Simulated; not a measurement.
Kinetic energies: the exact non-interacting value of the Kohn-Sham orbitals and orbital-free approximations, as 100 (|E| - |E exact|)/|E exact|, negative where the magnitude is too small. Species: Ga27+ [He] 2s2; Te4+ [Kr] 4d10 5s2; Hf4+ [Xe] 4f14. Calculated with a radial shooting solver on a logarithmic mesh with Libxc functionals: non-relativistic Kohn-Sham, PBE, spin-polarised, spherical densities, point nucleus. Every spin shell is full or empty, so the densities are truly spherical. Functionals are evaluated on that one density, not self-consistently.

functional,Ga27+,Te4+,Hf4+
exact (hartree),1153.14,6608.06,14318.4
Thomas-Fermi,-11.20,-5.24,-4.83
TF + vW,+75.41,+35.83,+31.90
TF + vW/5,+6.12,+2.98,+2.51
LC94,-1.52,+0.07,-0.04
revAPBEK,-0.74,+0.29,+0.14
Perdew 92,-1.56,-0.66,-0.74
LKT,+48.01,+18.93,+16.54
PG1,+40.96,+14.86,+12.90
DePristo-Kress,-2.65,-0.10,-0.24
Ernzerhof,+0.33,-0.40,-0.53

Timing: 3 timed runs behind this needed 0.05 to 0.2 s of wall time each, on one thread (processor not recorded).
